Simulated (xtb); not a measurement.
xtb input (GFN2-xTB):

```bash
xtb mol.xyz --gfn 2 --sp --chrg 1 --uhf 0
```
mol.xyz:
```
4

Si    -0.96272697     0.01639356    -0.05969868
Cl     0.98761079    -0.01681728     0.06124173
H     -1.63462977     1.31893689    -0.08644145
H     -1.67657612    -1.26255284    -0.11888637
```

Output:

```
-----------------------------------------------------------
     |                   =====================                   |
     |                           x T B                           |
     |                   =====================                   |
     |                         S. Grimme                         |
     |          Mulliken Center for Theoretical Chemistry        |
     |                    University of Bonn                     |
      -----------------------------------------------------------

   xtb is free software: you can redistribute it and/or modify it under
   the terms of the GNU Lesser General Public License as published by
   the Free Software Foundation, either version 3 of the License, or
   (at your option) any later version.

   xtb is distributed in the hope that it will be useful,
   but WITHOUT ANY WARRANTY; without even the implied warranty of
   MERCHANTABILITY or FITNESS FOR A PARTICULAR PURPOSE.  See the
   GNU Lesser General Public License for more details.

   Cite this work as:
   * C. Bannwarth, E. Caldeweyher, S. Ehlert, A. Hansen, P. Pracht,
     J. Seibert, S. Spicher, S. Grimme, WIREs Comput. Mol. Sci., 2020, 11,
     e01493. DOI: 10.1002/wcms.1493

   for GFN2-xTB:
   * C. Bannwarth, S. Ehlert and S. Grimme., J. Chem. Theory Comput., 2019,
     15, 1652-1671. DOI: 10.1021/acs.jctc.8b01176
   for GFN1-xTB:
   * S. Grimme, C. Bannwarth, P. Shushkov, J. Chem. Theory Comput., 2017,
     13, 1989-2009. DOI: 10.1021/acs.jctc.7b00118
   for GFN0-xTB:
   * P. Pracht, E. Caldeweyher, S. Ehlert, S. Grimme, ChemRxiv, 2019, preprint.
     DOI: 10.26434/chemrxiv.8326202.v1
   for GFN-FF:
   * S. Spicher and S. Grimme, Angew. Chem. Int. Ed., 2020, 59, 15665-15673.
     DOI: 10.1002/anie.202004239

   for ALPB and GBSA implicit solvation:
   * S. Ehlert, M. Stahn, S. Spicher, S. Grimme, J. Chem. Theory Comput.,
     2021, 17, 4250-4261. DOI: 10.1021/acs.jctc.1c00471

   for ddCOSMO and CPCM-X implicit solvation:
   * M. Stahn, S. Ehlert, S. Grimme, J. Phys. Chem. A,
     2023, XX, XXXX-XXXX. DOI: 10.1021/acs.jpca.3c04382

   for DFT-D4:
   * E. Caldeweyher, C. Bannwarth and S. Grimme, J. Chem. Phys., 2017,
     147, 034112. DOI: 10.1063/1.4993215
   * E. Caldeweyher, S. Ehlert, A. Hansen, H. Neugebauer, S. Spicher,
     C. Bannwarth and S. Grimme, J. Chem. Phys., 2019, 150, 154122.
     DOI: 10.1063/1.5090222
   * E. Caldeweyher, J.-M. Mewes, S. Ehlert and S. Grimme, Phys. Chem. Chem. Phys.
     2020, 22, 8499-8512. DOI: 10.1039/D0CP00502A

   for sTDA-xTB:
   * S. Grimme and C. Bannwarth, J. Chem. Phys., 2016, 145, 054103.
     DOI: 10.1063/1.4959605

   in the mass-spec context:
   * V. Asgeirsson, C. Bauer and S. Grimme, Chem. Sci., 2017, 8, 4879.
[...]
         9                         -0.4101567             -11.1609
        10                         -0.3800402             -10.3414
        11                         -0.3583144              -9.7502
       ...                                ...                  ...
        20                          0.5408369              14.7169
      -------------------------------------------------------------
                  HL-Gap            0.1443641 Eh            3.9283 eV
             Fermi-level           -0.5927878 Eh          -16.1306 eV

 SCC (total)                   0 d,  0 h,  0 min,  0.006 sec
 SCC setup                      ...        0 min,  0.000 sec (  2.520%)
 Dispersion                     ...        0 min,  0.000 sec (  1.117%)
 classical contributions        ...        0 min,  0.000 sec (  0.484%)
 integral evaluation            ...        0 min,  0.001 sec ( 15.614%)
 iterations                     ...        0 min,  0.004 sec ( 60.091%)
 molecular gradient             ...        0 min,  0.001 sec ( 17.711%)
 printout                       ...        0 min,  0.000 sec (  2.094%)

         :::::::::::::::::::::::::::::::::::::::::::::::::::::
         ::                     SUMMARY                     ::
         :::::::::::::::::::::::::::::::::::::::::::::::::::::
         :: total energy              -6.884979408976 Eh    ::
         :: gradient norm              0.018942350613 Eh/a0 ::
         :: HOMO-LUMO gap              3.928346247041 eV    ::
         ::.................................................::
         :: SCC energy                -6.914471434861 Eh    ::
         :: -> isotropic ES            0.131308326158 Eh    ::
         :: -> anisotropic ES         -0.015746753084 Eh    ::
         :: -> anisotropic XC         -0.014967244722 Eh    ::
         :: -> dispersion             -0.001325375774 Eh    ::
         :: repulsion energy           0.029492025885 Eh    ::
         :: add. restraining           0.000000000000 Eh    ::
         :: total charge               1.000000000000 e     ::
         :::::::::::::::::::::::::::::::::::::::::::::::::::::

           -------------------------------------------------
          |                Property Printout                |
           -------------------------------------------------

    * Orbital Energies and Occupations

         #    Occupation            Energy/Eh            Energy/eV
      -------------------------------------------------------------
         1        2.0000           -1.2746828             -34.6859
         2        2.0000           -0.9438479             -25.6834
         3        2.0000           -0.7028280             -19.1249
         4        2.0000           -0.7001351             -19.0516
         5        2.0000           -0.6826493             -18.5758
         6        2.0000           -0.6649699             -18.0948 (HOMO)
         7                         -0.5206058             -14.1664 (LUMO)
         8                         -0.4512662             -12.2796
         9                         -0.4101567             -11.1609
        10                         -0.3800402             -10.3414
        11                         -0.3583144              -9.7502
        12                         -0.2880227              -7.8375
        13                         -0.2195962              -5.9755
        14                         -0.2147069              -5.8425
Note: The following floating-point exceptions are signalling: IEEE_UNDERFLOW_FLAG IEEE_DENORMAL
normal termination of xtb
        15                         -0.2137822              -5.8173
        16                         -0.2040160              -5.5516
        17                         -0.1977327              -5.3806
       ...                                ...                  ...
        20                          0.5408369              14.7169
      -------------------------------------------------------------
                  HL-Gap            0.1443641 Eh            3.9283 eV
             Fermi-level           -0.5927878 Eh          -16.1306 eV

     #   Z          covCN         q      C6AA      α(0)
     1  14 Si       2.641     0.573   171.972    28.796
     2  17 Cl       0.806     0.175    94.001    14.832
     3   1 H        0.918     0.126     1.566     1.957
     4   1 H        0.918     0.126     1.566     1.957

 Mol. C6AA /au·bohr⁶  :        625.086991
 Mol. C8AA /au·bohr⁸  :      32428.300944
 Mol. α(0) /au        :         47.541453

Wiberg/Mayer (AO) data.
largest (>0.10) Wiberg bond orders for each atom

 ---------------------------------------------------------------------------
     #   Z sym  total        # sym  WBO       # sym  WBO       # sym  WBO
 ---------------------------------------------------------------------------
     1  14 Si   3.464 --     2 Cl   1.708     3 H    0.878     4 H    0.878
     2  17 Cl   1.806 --     1 Si   1.708
     3   1 H    0.984 --     1 Si   0.878
     4   1 H    0.984 --     1 Si   0.878
 ---------------------------------------------------------------------------

Topologies differ in total number of bonds
Writing topology from bond orders to xtbtopo.mol

molecular dipole:
                 x           y           z       tot (Debye)
 q only:       -1.505       0.026      -0.093
   full:       -1.221       0.021      -0.076       3.110
molecular quadrupole (traceless):
                xx          xy          yy          xz          yz          zz
 q only:        4.214      -0.090      -0.995       0.463       0.020      -3.219
  q+dip:        5.710      -0.110      -0.536       0.678       0.047      -5.174
   full:        3.933      -0.103      -2.107       0.358      -0.009      -1.826

           -------------------------------------------------
          | TOTAL ENERGY               -6.884979408976 Eh   |
          | GRADIENT NORM               0.018942350613 Eh/α |
          | HOMO-LUMO GAP               3.928346247041 eV   |
           -------------------------------------------------

------------------------------------------------------------------------
------------------------------------------------------------------------
 total:
 SCF:
```
